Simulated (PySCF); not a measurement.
A series of related molecules.

All values: PBE0/pcSseg-1 (PySCF) at GFN2-xTB geometries, gas phase, one conformer each.

Question: Rank by the highest Hirshfeld charge on any atom, highest value first.
A. `CC(=O)c1cn(C)nn1`
B. `CC(=O)C1=CN([SiH](C)C)N=N1`
C. `CC(=O)c1cn([SiH3])nn1`
D. `C=Cn1nnc(C(C)=O)c1[SiH3]`

Answer: B (+0.442 e), C (+0.402 e), D (+0.297 e), A (+0.155 e).

All values together:

| SMILES | change | formula | μ (D) | HOMO (eV) | LUMO (eV) | lowest IAO charge (e) | highest IAO charge (e) | lowest Hirshfeld charge (e) | highest Hirshfeld charge (e) |
| --- | --- | --- | --- | --- | --- | --- | --- | --- | --- |
| C=Cn1cc(C(C)=O)nn1 | parent | C6H7N3O | 3.43 | -7.49 | -1.69 | -0.478 (C) | +0.381 (C) | -0.247 (O) | +0.156 (C) |
| CC(=O)c1cn([SiH3])nn1 | vinyl replaced by SiH3 | C4H7N3OSi | 3.88 | -7.42 | -1.39 | -0.478 (C) | +0.760 (Si) | -0.248 (O) | +0.402 (Si) |
| CC(=O)c1cn(C)nn1 | vinyl replaced by CH3 | C5H7N3O | 4.01 | -7.39 | -1.29 | -0.478 (C) | +0.382 (C) | -0.249 (O) | +0.155 (C) |
| CC(=O)c1cn([SiH](C)C)nn1 | vinyl replaced by SiHMe2 | C6H11N3OSi | 4.47 | -7.30 | -1.18 | -0.727 (C) | +1.046 (Si) | -0.251 (O) | +0.442 (Si) |
| CCn1cc(C(C)=O)nn1 | vinyl replaced by C2H5 | C6H9N3O | 4.19 | -7.35 | -1.24 | -0.478 (C) | +0.381 (C) | -0.251 (O) | +0.155 (C) |
| C=Cn1nnc(C(C)=O)c1[SiH3] | H replaced by SiH3 | C6H9N3OSi | 1.58 | -7.60 | -1.84 | -0.471 (C) | +0.630 (Si) | -0.196 (O) | +0.297 (Si) |

Conformers: `[CH2:1]=[CH:2][n:3]1[cH:4][c:5]([C:6]([CH3:7])=[O:8])[n:9][n:10]1` with C1–C2–N3–C4 180°, C4–C5–C6–C7 180°; `[CH3:1][C:2](=[O:3])[c:4]1[cH:5][n:6]([SiH3:7])[n:8][n:9]1` with C1–C2–C4–C5 175°; `[CH3:1][C:2](=[O:3])[c:4]1[cH:5][n:6]([CH3:7])[n:8][n:9]1` with C1–C2–C4–C5 -179°; `[CH3:1][C:2](=[O:3])[c:4]1[cH:5][n:6]([SiH:7]([CH3:8])[CH3:9])[n:10][n:11]1` with C1–C2–C4–C5 180°, C5–N6–Si7–C8 120°; `[CH3:1][CH2:2][n:3]1[cH:4][c:5]([C:6]([CH3:7])=[O:8])[n:9][n:10]1` with C1–C2–N3–C4 78°, C4–C5–C6–C7 178°; `[CH2:1]=[CH:2][n:3]1[n:4][n:5][c:6]([C:7]([CH3:8])=[O:9])[c:10]1[SiH3:11]` with C1–C2–N3–N4 0°, N5–C6–C7–C8 0°.

Q: Give the shifts from the parent, `C=Cn1cc(C(C)=O)nn1`.

A: 
| SMILES | change in μ (D) | change in HOMO (eV) | change in LUMO (eV) |
| --- | --- | --- | --- |
| CC(=O)c1cn([SiH3])nn1 | +0.45 | +0.07 | +0.30 |
| CC(=O)c1cn(C)nn1 | +0.58 | +0.10 | +0.40 |
| CC(=O)c1cn([SiH](C)C)nn1 | +1.04 | +0.19 | +0.51 |
| CCn1cc(C(C)=O)nn1 | +0.76 | +0.14 | +0.45 |
| C=Cn1nnc(C(C)=O)c1[SiH3] | -1.85 | -0.11 | -0.15 |

Cost: 6 timed runs behind this (PBE0/pcSseg-1 NMR shielding; inputs of 16 to 22 atoms) took 26 to 95 s of wall time each (median 46 s), on one thread of various AMD EPYC and Arm Neoverse processors (where recorded). Some hosts were shared with other jobs.
